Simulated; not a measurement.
Reactions of C₂H₉NOSi, SMILES `COCN[SiH3]`.

Calculated with an electronic-structure code (gas phase, PBE0-D4/def2-TZVP geometries, no zero-point term in ΔE). CBS: MP2 limit from def2 TZ/QZ plus the TZ coupled-cluster correction, frozen cores. This one scheme is used for every species, atoms too. For atomizations the MP2-based limit and the directly extrapolated one differ by several kJ/mol either way, and by 10 to 25 for some Ge, Se and Sn compounds, so smaller differences from it don't rank the levels. Functionals use def2-TZVPP. Open shells (•) are unrestricted, without spin–orbit coupling. Spin–orbit coupling would lower the free atoms: a little for C, O, Si. For Ga outer-core shells are correlated without core-valence functions, so the limit isn't a true one: a few kJ/mol of doubt a bond, and 10 to 20 or more in all where bonds break to atoms. Scalar relativity is left out up to krypton. One conformer a species, not always the lowest.

```
                                                                reaction  CCSD(T)/CBS(def2) (kJ/mol)
                          `COCN[SiH3]` + SiH₄ → `[SiH3]CN[SiH3]` + CH₃OH                         -26
                     `COCN[SiH3]` + `BB(C)OC` → `COB(C)[SiH3]` + `BNCOC`                        -106
    `COCN[SiH3]` + `[F][Ga]([F])[SH]` → `C[S][Ga]([F])[F]` + `OCN[SiH3]`                           ?
                           `COCN[SiH3]` + `CSBO` → `CSBO[SiH3]` + `COCN`                         -44
                                             `COCN[SiH3]` → `NCOC[SiH3]`                          66
                 `COCN[SiH3]` + `C=C=C(N)F` → `C=C=C(F)N[SiH3]` + `COCN`                           ?
                                           `COCN[SiH3]` → `CN([SiH3])CO`                           ?
                                           `COCN[SiH3]` → `C[SiH2]C(N)O`                         -15
`COCN[SiH3]` + `[OH][Ga]([OH])[Cl]` → `[OH][Ga]([Cl])[O][SiH3]` + `COCN`                         -54
                              `COCN[SiH3]` → 2 C• + 9 H• + N• + O• + Si•                        4993
```

Q: Fill in the missing values. (An estimate is asked.)

A: the program gave: `COCN[SiH3]` + `[F][Ga]([F])[SH]` → `C[S][Ga]([F])[F]` + `OCN[SiH3]`: -27.4 kJ/mol; `COCN[SiH3]` + `C=C=C(N)F` → `C=C=C(F)N[SiH3]` + `COCN`: -6.2 kJ/mol; `COCN[SiH3]` → `CN([SiH3])CO`: -12.3 kJ/mol.

Largest T1 diagnostic: 0.014, for `[F][Ga]([F])[SH]`.

Wall-clock times of runs on species here (5 to 14 atoms): PBE0-D4/def2-TZVPP single point (20 runs), 0.45 to 6.5 s each on 2 to 4 threads; PBE0-D4/def2-TZVP relaxation (20 runs), 2 to 86 s each on 2 to 4 threads, plus one NVIDIA H100 GPU for one of the runs; PBE0-D4/def2-TZVP vibrational analysis (14 runs), 9 s to 3.3 min each on 2 to 4 threads; CCSD(T)/def2-TZVPP single point (20 runs), 1 s to 6.4 min each on 2 to 4 threads, plus one NVIDIA H100 GPU for 2 of the runs. They ran on various AMD EPYC, Arm Neoverse and Intel Xeon processors (where recorded). Some hosts and some GPUs were shared, and the program was a development build.
